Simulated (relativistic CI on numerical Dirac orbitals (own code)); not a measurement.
Inner-shell lines of Zr XXV

Computed by Dirac-Coulomb-Breit CI, orbitals from a KLI potential per configuration, model QED (radiative potential, 1s self-energy scaled to tabulated hydrogen-like ionisation energies), valence Slater integrals scaled by 0.85 (own radial code, finite nucleus).

Configuration list (outside the closed core 1s2 2p6): 2s²3s²3p⁴, 2s3s²3p⁵, 2s3s²3p⁴4p, 2s3s3p⁶, 2s3s3p⁵4p, 2s²3s3p⁵. Levels of other configurations are missing.

The table holds the strongest lines. The upper levels have an inner-shell vacancy. Auger decay, open to those above the ionisation limit, is not computed, and radiative decays to configurations outside the model are missing too. Absolute energies can be off by a few tenths of a per cent, so close lines can change order. LS names give the leading component, which can be well under half, for lower levels too. Brackets number the levels in order of energy.

| E (eV) | Upper | Lower | A (s⁻¹) | gA (s⁻¹) |
| --- | --- | --- | --- | --- |
| 2372.2 | 2s3s²3p⁵ ³P°1 [13] | 2s²3s²3p⁴ ¹S0 [5] | 1.72e+13 | 5.15e+13 |
| 2372.7 | 2s3s²3p⁵ ³P°2 [10] | 2s²3s²3p⁴ ¹D2 [4] | 8.53e+12 | 4.26e+13 |
| 2374.9 | 2s3s²3p⁵ ¹P°1 [11] | 2s²3s²3p⁴ ¹D2 [4] | 2.50e+13 | 7.51e+13 |
| 2376.3 | 2s3s3p⁶ ¹S0 [15] | 2s²3s3p⁵ ¹P°1 [9] | 5.43e+13 | 5.43e+13 |
| 2377.3 | 2s3s²3p⁵ ³P°2 [10] | 2s²3s²3p⁴ ³P1 [3] | 1.32e+13 | 6.60e+13 |
| 2389.1 | 2s3s3p⁶ ³S1 [14] | 2s²3s3p⁵ ³P°1 [7] | 2.09e+13 | 6.28e+13 |
| 2389.5 | 2s3s²3p⁵ ¹P°1 [11] | 2s²3s²3p⁴ ³P0 [2] | 1.55e+13 | 4.65e+13 |
| 2393.4 | 2s3s²3p⁵ ³P°1 [13] | 2s²3s²3p⁴ ¹D2 [4] | 4.59e+13 | 1.38e+14 |
| 2394.5 | 2s3s²3p⁵ ³P°2 [10] | 2s²3s²3p⁴ ³P2 [1] | 2.84e+13 | 1.42e+14 |
| 2396.8 | 2s3s²3p⁵ ¹P°1 [11] | 2s²3s²3p⁴ ³P2 [1] | 3.22e+13 | 9.65e+13 |
| 2396.8 | 2s3s²3p⁵ ³P°0 [12] | 2s²3s²3p⁴ ³P1 [3] | 4.75e+13 | 4.75e+13 |
| 2397.8 | 2s3s3p⁶ ³S1 [14] | 2s²3s3p⁵ ³P°2 [6] | 3.97e+13 | 1.19e+14 |
| 2979.3 | 2s3s²3p⁴4p ³F°3 [36] | 2s²3s²3p⁴ ¹D2 [4] | 5.42e+12 | 3.79e+13 |
| 2979.7 | 2s3s3p⁵4p ³D3 [63] | 2s²3s3p⁵ ³P°2 [6] | 6.01e+12 | 4.21e+13 |
| 2980.1 | 2s3s3p⁵4p ³P2 [64] | 2s²3s3p⁵ ³P°2 [6] | 1.06e+13 | 5.32e+13 |
| 2986.5 | 2s3s²3p⁴4p ³P°2 [24] | 2s²3s²3p⁴ ³P2 [1] | 9.93e+12 | 4.97e+13 |
| 2986.6 | 2s3s²3p⁴4p ³D°2 [40] | 2s²3s²3p⁴ ³P1 [3] | 1.00e+13 | 5.00e+13 |
| 2987.1 | 2s3s²3p⁴4p ¹F°3 [48] | 2s²3s²3p⁴ ¹D2 [4] | 1.14e+13 | 7.97e+13 |
| 2987.4 | 2s3s²3p⁴4p ³D°3 [25] | 2s²3s²3p⁴ ³P2 [1] | 8.87e+12 | 6.21e+13 |
| 2989.2 | 2s3s²3p⁴4p ¹D°2 [51] | 2s²3s²3p⁴ ¹D2 [4] | 9.62e+12 | 4.81e+13 |

The run behind this took 0.45 s (wall time) on one thread (processor not recorded).
